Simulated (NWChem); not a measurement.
```json
[
 {"": "A", "SMILES": "N(/C=O)=C\\C=C", "formula": "C4H5NO", "geometry optimised at": "PBE0/def2-SVP"},
 {"": "B", "SMILES": "[O]([Cd][SH])C", "formula": "CH4CdOS", "geometry optimised at": "PBE-D3(BJ)/def2-SVP"},
 {"": "C", "SMILES": "C[S][Cd][OH]", "formula": "CH4CdOS", "geometry optimised at": "PBE0/def2-SVP"},
 {"": "D", "SMILES": "O[Si](F)(OC)F", "formula": "CH4F2O2Si", "geometry optimised at": "PBE-D3(BJ)/def2-SVP"}
]
```

Task: Rank by dipole moment, lowest first, as NWChem gives it at PW91/def2-SVP; def2 core potentials past Kr. Flexible species stand in one conformer each, which need not be the lowest.

Result: B (1.15 D), C (1.89 D), D (2.31 D), A (3.17 D)
